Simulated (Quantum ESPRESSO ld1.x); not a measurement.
The numbers below are computed, except where a source is named.
Pu II, 93 electrons, occupied as [Rn] 5f6 7s1 (the NIST ground configuration). Level of theory: Dirac Kohn-Sham, PBEsol, spin-unpolarised, spherical densities, point nucleus; open shells are shared between the two j in proportion to 2j + 1; speed of light set to 171.295 atomic units (1.25 times the physical value, a model run) (ld1.x of Quantum ESPRESSO 7.5).

Unscreened Slater integrals over Kohn-Sham orbitals (hartree). Large and small components are both included. Empty in this configuration: 6d3/2.

F0(7s1/2,7s1/2): 0.22474
F0(7s1/2,5f7/2): 0.28383
G3(7s1/2,5f7/2): 0.017188
F0(7s1/2,5f5/2): 0.28438
G3(7s1/2,5f5/2): 0.016389
F0(7s1/2,6p3/2): 0.27532
G1(7s1/2,6p3/2): 0.026067
F0(7s1/2,6d3/2): 0.25162
G2(7s1/2,6d3/2): 0.089057
F0(5f7/2,5f7/2): 0.67859
F2(5f7/2,5f7/2): 0.32936
F4(5f7/2,5f7/2): 0.21240
F6(5f7/2,5f7/2): 0.15499
F0(5f7/2,5f5/2): 0.68566
F2(5f7/2,5f5/2): 0.33322
F4(5f7/2,5f5/2): 0.21504
G2(5f7/2,5f5/2): 0.33299
G4(5f7/2,5f5/2): 0.21491
G6(5f7/2,5f5/2): 0.15688
F0(5f7/2,6p3/2): 0.54396
F2(5f7/2,6p3/2): 0.23867
G2(5f7/2,6p3/2): 0.16134
G4(5f7/2,6p3/2): 0.11759
F0(5f7/2,6d3/2): 0.38425
F2(5f7/2,6d3/2): 0.12373
G3(5f7/2,6d3/2): 0.057192
G5(5f7/2,6d3/2): 0.042153
F0(5f5/2,5f5/2): 0.69291
F2(5f5/2,5f5/2): 0.33730
F4(5f5/2,5f5/2): 0.21784
F0(5f5/2,6p3/2): 0.54736
F2(5f5/2,6p3/2): 0.23785
G2(5f5/2,6p3/2): 0.15766
G4(5f5/2,6p3/2): 0.11541
F0(5f5/2,6d3/2): 0.38551
F2(5f5/2,6d3/2): 0.12185
G1(5f5/2,6d3/2): 0.076613
G3(5f5/2,6d3/2): 0.054812
F0(6p3/2,6p3/2): 0.48505
F2(6p3/2,6p3/2): 0.26457
F0(6p3/2,6d3/2): 0.36549
F2(6p3/2,6d3/2): 0.16954
G1(6p3/2,6d3/2): 0.18922
G3(6p3/2,6d3/2): 0.11701
F0(6d3/2,6d3/2): 0.30717
F2(6d3/2,6d3/2): 0.15848

The run behind this took 1.1 s on one thread of Intel Xeon at 2.6 GHz. The host was shared, so the time is rough.
